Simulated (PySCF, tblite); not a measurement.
Isomers of C5H10FNSi2, one GFN2-xTB conformer each. Single-point energies are computed at PBE0/pcSseg-1 (PySCF, gas phase, no added dispersion term), electronic only.

```json
{"SMILES": "CC[Si@@]1(F)C[SiH2][C@H]1C#N", "GFN2-xTB relative energy (kcal/mol)": "0.0"}
{"SMILES": "FCC1=C[Si@@H](N[SiH3])C=C1", "GFN2-xTB relative energy (kcal/mol)": "4.1"}
```

Conformers: `[CH3:1][CH2:2][Si@@:3]1([F:4])[CH2:5][SiH2:6][C@H:7]1[C:8]#[N:9]` with C1–C2–Si3–F4 179°; `[F:1][CH2:2][C:3]1=[CH:4][Si@@H:5]([NH:6][SiH3:7])[CH:8]=[CH:9]1` with F1–C2–C3–C4 1°, C4–Si5–N6–Si7 -85°.

What does PBE0/pcSseg-1 give for the same structures?

```tsv
SMILES	PBE0/pcSseg-1 E (Eh)	PBE0/pcSseg-1 (kcal/mol)	GFN2-xTB (kcal/mol)	point group
CC[Si@@]1(F)C[SiH2][C@H]1C#N	-929.50235	0.0	0.0	C1
FCC1=C[Si@@H](N[SiH3])C=C1	-929.43188	44.2	4.1	C1
```

Both levels put the same isomer lowest. As drawn, the lower has a four-membered ring, a C≡N group and an Si–F bond, which the higher lacks; the higher has an N–H bond and a C=C bond outside aromatic rings, which the lower lacks.

Which frontier levels, dipoles and rotational constants go with these structures?

| SMILES | HOMO (eV, PBE0/pcSseg-1) | LUMO (eV) | dipole (D) | A, B, C (MHz) |
| --- | --- | --- | --- | --- |
| CC[Si@@]1(F)C[SiH2][C@H]1C#N | -8.05 | -0.30 | 3.74 | 1205, 1116, 809.4 |
| FCC1=C[Si@@H](N[SiH3])C=C1 | -6.70 | -1.63 | 2.02 | 2301, 549.2, 466.1 |

What happens when harmonic zero-point energies from GFN2-xTB frequencies are added?

| SMILES | ZPE (kcal/mol) | electronic (kcal/mol) | with ZPE (kcal/mol) |
| --- | --- | --- | --- |
| CC[Si@@]1(F)C[SiH2][C@H]1C#N | 85.7 | 0.0 | 0.0 |
| FCC1=C[Si@@H](N[SiH3])C=C1 | 82.4 | 44.2 | 40.9 |

The zero-point energies span 3.3 kcal/mol. The order is unchanged.

Wall-clock times with 19 atoms in the input: PBE0/pcSseg-1 NMR shielding in PySCF (2 runs), 83 to 84 s each. They ran on one thread of Arm Neoverse N1. Each time covers all that its run computed. The hosts were shared with other jobs, which can slow a run.
